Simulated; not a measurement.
Species: Dy2+. Configuration: [Xe] 4f10 (the NIST ground configuration). All-electron calculation, Dirac Kohn-Sham, LDA (Slater exchange, Perdew-Wang correlation), spin-unpolarised, spherical densities, point nucleus; open shells fill j = l - 1/2 first. Program: a radial shooting solver on a logarithmic mesh with Libxc functionals.

Normalised radial functions P(r) = r R(r) (large component), r in bohr:

```
   r/bohr * 4f5/2 (the largest magnitude, 1.07, reaches the edge; | marks zero)
0.0007596 *
 0.001005 *
  0.00133 *
 0.001759 *
 0.002328 *
  0.00308 *
 0.004076 *
 0.005393 *
 0.007135 *
 0.009441 *
  0.01249 *
  0.01653 *
  0.02187 *
  0.02893 *
  0.03828 *
  0.05065 |*
  0.06702 |*
  0.08868 |  *
   0.1173 |      *
   0.1552 |            *
   0.2054 |                      *
   0.2718 |                                   *
   0.3596 |                                               *
   0.4758 |                                                      *
   0.6296 |                                                     *
    0.833 |                                              *
    1.102 |                                   *
    1.458 |                       *
     1.93 |              *
    2.553 |       *
    3.378 |   *
    4.469 |*
```

4f5/2: eigenvalue -17.745 eV, 0 radial nodes, <r> = 0.858 bohr, 90 % of the charge inside 1.51 bohr.

Time and hardware: the run behind this took 0.16 s of wall time on one thread of Arm Neoverse V2. The host was shared with other jobs.
